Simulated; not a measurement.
The numbers below are computed, except where a source is named.
Nd III, 58 electrons, occupied as [Xe] 4f4. Code: a radial shooting solver on a logarithmic mesh with Libxc functionals. Model: Dirac Kohn-Sham, BLYP, spin-unpolarised, spherical densities, finite nucleus; open shells are shared between the two j in proportion to 2j + 1; Fermi nuclear charge, rms radius 4.9123 fm.

Spin-orbit splittings of the eigenvalues, e(l+1/2) - e(l-1/2), with zeta = 2 splitting/(2l+1) and mean radii in bohr:

shell	occ.	splitting (eV)	zeta (eV)	<r> j=l-1/2	<r> j=l+1/2
2p	6	520.3	346.8	0.08421	0.09062
3p	6	103.8	69.23	0.2556	0.2681
3d	10	22.45	8.980	0.2394	0.2433
4p	6	22.54	15.03	0.6238	0.6521
4d	10	3.980	1.592	0.7016	0.7117
4f	4	0.4086	0.1167	1.080	1.097
5p	6	3.068	2.045	1.657	1.746

The calculation behind this took 0.19 s on one thread of Arm Neoverse N1. The host was shared with other jobs.
